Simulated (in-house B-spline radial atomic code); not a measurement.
Ionisation energies along the 40-electron series, configuration 1s2 2s2 2p6 3s2 3p6 3d10 4s2 4p6 4d3/2(4), as differences of self-consistent energies. Dirac energy differences include first-order Breit, QED and recoil terms. NIST's values go from ground level to ground level; the uncertainty of those that are theory runs from under 0.1 % in few-electron ions to several per cent in heavy many-electron ones. Computed with a B-spline radial code for spherical atoms: Dirac-Hartree-Fock, jj configuration that fills j = l - 1/2 first, finite nuclei.

For ions that NIST doesn't list, the configuration is carried over from the isoelectronic series.

A number in brackets counts the electrons of a j subshell.

| ion | configuration after | ionisation energy (eV) | IE/(q+1)² (eV) | -ε less Coulomb ΔSCF (eV) | Breit and QED recoil part (eV) | tabulated value (eV) | computed minus tabulated (eV) |
| --- | --- | --- | --- | --- | --- | --- | --- |
| Ds70+ | [Kr] 4d3/2(3) | 5300.9 | 1.0516 | 1.2631 | -6.1251 | 5300 | 1 |
| Rg71+ | [Kr] 4d3/2(3) | 5443.2 | 1.05 | 1.2675 | -6.3702 | - | - |
| Cn72+ | [Kr] 4d3/2(3) | 5587.5 | 1.0485 | 1.2719 | -6.6216 | - | - |
| Fl74+ | [Kr] 4d3/2(3) | 5882.0 | 1.0457 | 1.2807 | -7.1436 | - | - |
| Mc75+ | [Kr] 4d3/2(3) | 6032.3 | 1.0444 | 1.2852 | -7.4141 | - | - |
| Lv76+ | [Kr] 4d3/2(3) | 6184.6 | 1.0431 | 1.2897 | -7.691 | - | - |
| Ts77+ | [Kr] 4d3/2(3) | 6338.9 | 1.0419 | 1.2941 | -7.9743 | - | - |
| Og78+ | [Kr] 4d3/2(3) | 6495.3 | 1.0407 | 1.2986 | -8.2642 | - | - |

Timing: 16 timed runs behind this took 0.32 to 0.52 s of wall time each (median 0.46 s), on one thread (processor not recorded).
